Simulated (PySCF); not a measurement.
C7H11FO.
SMILES: `OC[C@@H]1[C@H]2C[C@H](C2)[C@H]1F`

Method used: PySCF, TDDFT wB97X-D/def2-SVPD, vertical, gas phase, core orbitals frozen in the response. Isolated species at its PBE0-D3(BJ)/def2-SVP geometry (one conformer only).

Problem. Predict the UV-vis stick spectrum at this level.

Solution. 

```json
{"state": "S1", "λ (nm)": "165.9", "E (eV)": "7.47", "f": "0.0062", "main configurations (H = HOMO, L = LUMO)": "H→L (48%), H→L+1 (37%)"}
{"state": "S2", "λ (nm)": "145.6", "E (eV)": "8.52", "f": "0.033", "main configurations (H = HOMO, L = LUMO)": "H→L+1 (26%), H→L (23%), H→L+3 (21%)"}
{"state": "S3", "λ (nm)": "142.6", "E (eV)": "8.70", "f": "0.013", "main configurations (H = HOMO, L = LUMO)": "H→L+2 (59%), H→L+5 (10%), H→L+4 (10%)"}
{"state": "S4", "λ (nm)": "141.4", "E (eV)": "8.77", "f": "0.017", "main configurations (H = HOMO, L = LUMO)": "H-1→L (57%), H-1→L+1 (12%)"}
{"state": "S5", "λ (nm)": "137.0", "E (eV)": "9.05", "f": "0.0081", "main configurations (H = HOMO, L = LUMO)": "H-2→L (26%), H→L+3 (13%), H-3→L (11%)"}
{"state": "S6", "λ (nm)": "136.3", "E (eV)": "9.10", "f": "0.0033", "main configurations (H = HOMO, L = LUMO)": "H-1→L+1 (22%), H-2→L (21%), H-1→L (13%)"}
{"state": "S7", "λ (nm)": "135.2", "E (eV)": "9.17", "f": "0.021", "main configurations (H = HOMO, L = LUMO)": "H-3→L (33%), H-1→L+2 (27%)"}
{"state": "S8", "λ (nm)": "134.5", "E (eV)": "9.22", "f": "0.0095", "main configurations (H = HOMO, L = LUMO)": "H-1→L+2 (37%), H-1→L+1 (21%)"}
{"state": "S9", "λ (nm)": "133.1", "E (eV)": "9.31", "f": "0.0057", "main configurations (H = HOMO, L = LUMO)": "H-2→L+1 (25%), H-1→L+1 (19%), H-1→L+3 (9%)"}
{"state": "S10", "λ (nm)": "131.9", "E (eV)": "9.40", "f": "0.0061", "main configurations (H = HOMO, L = LUMO)": "H-2→L+2 (59%), H-2→L+1 (12%)"}
```

Triplets, Tamm–Dancoff:

| state | E (eV) | λ (nm) | main configurations (H = HOMO, L = LUMO) |
| --- | --- | --- | --- |
| T1 | 7.22 | 171.8 | H→L (43%), H→L+1 (37%) |
| T2 | 8.37 | 148.1 | H→L (25%), H→L+2 (18%), H→L+3 (17%) |
| T3 | 8.59 | 144.3 | H-1→L (44%), H-1→L+1 (13%), H-2→L (8%) |
| T4 | 8.64 | 143.5 | H→L+2 (40%), H→L+1 (17%), H→L+4 (11%) |

The lowest singlet lies at 7.47 eV (166 nm, vacuum ultraviolet) and is weak; its leading configuration is HOMO→LUMO (48%). The strongest level in the table is S2 at 8.52 eV (146 nm, f = 0.033). Löwdin shares by element: HOMO oxygen 52%, carbon 24% or more, hydrogen 8% or more (atoms not listed hold the other 16%); LUMO carbon 19% or more, oxygen 12%, hydrogen 8% or more (atoms not listed hold the other 62%). The listed states span 1.93 eV, and the widest gap between neighbours is 1.04 eV (S1 to S2). Weighted by f, the mean energy of these states is 8.82 eV. The oscillator strengths of these states sum to 0.123; summed over the whole spectrum of an exact calculation they would give the number of electrons, 70 (Thomas–Reiche–Kuhn). All these states lie below the vertical ionisation energy of 10.29 eV (ΔSCF). Singlets were solved by full linear response, triplets in the Tamm–Dancoff approximation.

Timing: the TDDFT wB97X-D/def2-SVPD run behind this (20 atoms in its input) took 14 min of wall time on one thread (processor not recorded).
